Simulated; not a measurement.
`FB(Cl)Cl` + `N=[C]([SiH3])[GeH3]` → `F[B](Cl)[GeH3]` + `N=C([SiH3])Cl`  (redistribution)

Computed with an electronic-structure code on PBE0-D4/def2-TZVP structures; ΔE is electronic, products minus reactants. CBS: MP2 limit from def2 TZ/QZ plus the TZ coupled-cluster correction, frozen cores. This one scheme is used for every species. DFT in def2-TZVPP. B3LYP here is the variant with VWN-RPA as its local correlation; programs differ in this. For Ge outer-core shells are correlated without core-valence functions, which leaves a few kJ/mol of doubt a bond. Scalar relativity is left out up to krypton. One conformer a species, not always the lowest.

```
             level  ΔE (eV)
             B3LYP     0.82
SCS-MP2/def2-QZVPP     0.95
```

(1) What does CCSD(T)/CBS give? (An estimate is asked.)

Largest T1 diagnostic among the species: 0.013.

Results:

(1) The calculation gave: +0.91 eV. The listed levels differ from it by -0.09, 0.04 eV.

From PBE to PBE0 (25 % exact exchange), in def2-TZVPP and without D4, ΔE moves by +0.08 eV.

CCSD(T)/CBS has its own doubt, a few kJ/mol and more with outer-core shells, so smaller differences from it don't rank the levels.

Wall times of runs on species here (4 to 11 atoms): PBE0-D4/def2-TZVPP single point (4 runs), 0.95 to 8.6 s each; PBE0-D4/def2-TZVP vibrational analysis (3 runs), 12 s to 4.1 min each. They ran on 2 to 4 threads of various Arm Neoverse and Intel Xeon processors (where recorded). Some hosts were shared with other jobs. The program was a development build.
